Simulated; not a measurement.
`[OH][Zn][SiH3]` + `[AlH2][B]([SiH3])O[SiH3]` → `[OH][Zn][O][SiH3]` + `[AlH2][B]([SiH3])[SiH3]`  (redistribution)

Calculated with an electronic-structure code (gas phase, PBE0-D4/def2-TZVP geometries, no zero-point term in ΔE). CBS: MP2 limit from def2 TZ/QZ plus the TZ coupled-cluster correction, frozen cores. Scalar relativity is left out up to krypton. Each species was taken in one conformer, which may not be the lowest.

```tsv
species	CCSD(T)/CBS(def2) energy (Eh)
`[OH][Zn][SiH3]`	-2145.05450
`[AlH2][B]([SiH3])O[SiH3]`	-924.97253
`[OH][Zn][O][SiH3]`	-2220.29116
`[AlH2][B]([SiH3])[SiH3]`	-849.70171
```

Problem. Work out ΔE.

Solution. ΔE = (-2220.29116) + (-849.70171) − (-2145.05450) − (-924.97253) = 0.03416 Eh = +21.4 kcal/mol.

Largest T1 diagnostic among the species: 0.016.

In def2-TZVPP, CCSD(T) changes the Hartree–Fock value by +3.3 kcal/mol (the triples alone add +0.9 kcal/mol) and MP2 by +2.9 kcal/mol. From PBE to PBE0 (25 % exact exchange), in def2-TZVPP and without D4, ΔE moves by −1.4 kcal/mol.

Wall times of runs on species here (7 to 13 atoms): PBE0-D4/def2-TZVPP single point (4 runs), 2 to 4.7 s each; PBE0-D4/def2-TZVP vibrational analysis (3 runs), 68 s to 2.5 min each. They ran on 2 to 4 threads of various AMD EPYC, Arm Neoverse and Intel Xeon processors. The hosts were shared, and the program was a development build.
